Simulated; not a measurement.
Compare A (`C=C(Br)CO`) with its isomer B (`C=C(Br)OC`).

Program: an electronic-structure code. Geometries: PBE0-D4/def2-TZVP. ΔE: electronic, gas phase. CCSD(T)/CBS adds triple-zeta CCSD(T) − MP2 to the extrapolated MP2 energy (def2 sets, frozen cores). DFT in def2-TZVPP. B3LYP here is the variant with VWN-RPA as its local correlation; programs differ in this. For Br outer-core shells are correlated without core-valence functions, which leaves a few kJ/mol of doubt a bond. Scalar relativity is left out up to krypton. One conformer a species, not always the lowest.

(1) Which is lower in electronic energy at CCSD(T)/CBS, and by how much? (Estimate.)

(2) Give E(B) − E(A) in kJ/mol with MP2/def2-TZVPP, ωB97M-V, B3LYP-D4, HF/def2-TZVPP, B2PLYP, CCSD/def2-TZVPP, CCSD(T)/def2-TZVPP. (Best estimate.)

Largest T1 diagnostic: 0.010.

## Answers

(1) The program gave: A, by 38.1 kJ/mol.

(2) Computed: MP2/def2-TZVPP 38.4, ωB97M-V 32.7, B3LYP-D4 26.5, HF/def2-TZVPP 33.1, B2PLYP 30.1, CCSD/def2-TZVPP 37.8, CCSD(T)/def2-TZVPP 36.5. None reverses the order clearly.

In def2-TZVPP, CCSD(T) changes the Hartree–Fock value by +3.4 kJ/mol (the triples alone add −1.3 kJ/mol) and MP2 changes it by +5.2 kJ/mol. From PBE to PBE0 (25 % exact exchange), in def2-TZVPP and without D4, E(B) − E(A) moves by +5.4 kJ/mol.

Wall-clock times of runs on species here (10 atoms): PBE0-D4/def2-TZVPP single point (2 runs), 2.8 to 3.3 s each; B97M-V/def2-TZVPP single point, 10 s; PBE0-D4/def2-TZVP relaxation (2 runs), 33 to 36 s each; CCSD(T)/def2-TZVPP single point (2 runs), 3.4 to 3.9 min each. They ran on 4 threads of Arm Neoverse V2. The hosts were shared, and the program was a development build.
